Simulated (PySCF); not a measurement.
Precursor series W NH2-CH3. All species are isolated molecules in the gas phase. One relaxed conformer stands for each flexible species; it need not be the lowest.

The HOMO–LUMO gap from two functionals at the same geometries (r2SCAN-D4/def2-SVP), both in PySCF: PBE-D3(BJ)/def2-TZVP and TPSSh-D3(BJ)/def2-TZVP. 

```json
[
 {"species": "1 of 6 NH2 replaced by CH3", "TPSSh-D3(BJ)/def2-TZVP (eV)": "3.81"},
 {"species": "2 of 6 NH2 replaced by CH3 ([W(NH2)4(CH3)2])", "TPSSh-D3(BJ)/def2-TZVP (eV)": "3.77"},
 {"species": "3 of 6 NH2 replaced by CH3 ([W(NH2)3(CH3)3])", "TPSSh-D3(BJ)/def2-TZVP (eV)": "3.70"},
 {"species": "4 of 6 NH2 replaced by CH3", "TPSSh-D3(BJ)/def2-TZVP (eV)": "4.02"},
 {"species": "5 of 6 NH2 replaced by CH3 ([W(NH2)(CH3)5])", "TPSSh-D3(BJ)/def2-TZVP (eV)": "3.42"},
 {"species": "6 of 6 NH2 replaced by CH3 ([W(CH3)6])", "TPSSh-D3(BJ)/def2-TZVP (eV)": "3.87"}
]
```

**Question.** What does PBE-D3(BJ)/def2-TZVP give for each?

**Answer.** 
- 1 of 6 NH2 replaced by CH3: 2.90
- 2 of 6 NH2 replaced by CH3 ([W(NH2)4(CH3)2]): 2.86
- 3 of 6 NH2 replaced by CH3 ([W(NH2)3(CH3)3]): 2.74
- 4 of 6 NH2 replaced by CH3: 3.03
- 5 of 6 NH2 replaced by CH3 ([W(NH2)(CH3)5]): 2.45
- 6 of 6 NH2 replaced by CH3 ([W(CH3)6]): 2.89
Over these rows, drawn at random from the members with no instability flagged (it was tested for open shells, ions and some series alone), PBE minus TPSSh-D3(BJ): mean -0.95 eV, from -0.98 eV to -0.90 eV.
